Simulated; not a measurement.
Computed with an electronic-structure code on PBE0-D4/def2-TZVP structures; ΔE is electronic, products minus reactants. CCSD(T)/CBS is the MP2 limit (def2-TZVPP, def2-QZVPP) plus CCSD(T) − MP2 in def2-TZVPP, frozen cores. This one scheme is used for every species. Each species was taken in one conformer, which may not be the lowest.

Consider the ligand exchange at the Si–C bond: `C=C[Si](F)(F)Cl` + `S[SiH2]Cl` → `F[Si](F)(Cl)S[SiH2]Cl` + `C=C`.

| species | HF/CBS(def2) energy (Eh) |
| --- | --- |
| `C=C[Si](F)(F)Cl` | -1025.16995 |
| `S[SiH2]Cl` | -1147.86720 |
| `F[Si](F)(Cl)S[SiH2]Cl` | -2094.97944 |
| `C=C` | -78.07079 |

Work out ΔE.

ΔE = (-2094.97944) + (-78.07079) − (-1025.16995) − (-1147.86720) = -0.01308 Eh = -0.36 eV. CCSD(T)/CBS gives -0.48 eV.

Largest T1 diagnostic among the species: 0.011.

The D4 term adds −0.12 eV with B3LYP and −0.07 eV with PBE0; it sums over pairs of atoms, weighted by their polarisabilities, and B3LYP, whose exchange is more repulsive, gets the larger term. In def2-TZVPP, CCSD(T) changes the Hartree–Fock value by −0.08 eV (the triples alone add −0.02 eV) and MP2 changes it by −0.14 eV.

B3LYP here is the variant with VWN-RPA as its local correlation; programs differ in this.

Wall times of runs on species here (6 to 9 atoms): PBE0-D4/def2-TZVPP single point (4 runs), 0.5 to 8 s each on 2 to 4 threads, plus one NVIDIA H100 GPU for one of the runs; PBE0-D4/def2-TZVP vibrational analysis (3 runs), 12 s to 2.5 min each on 2 to 4 threads. The processor was AMD EPYC 7R13 (where recorded). Some hosts and some GPUs were shared, and the program was a development build.
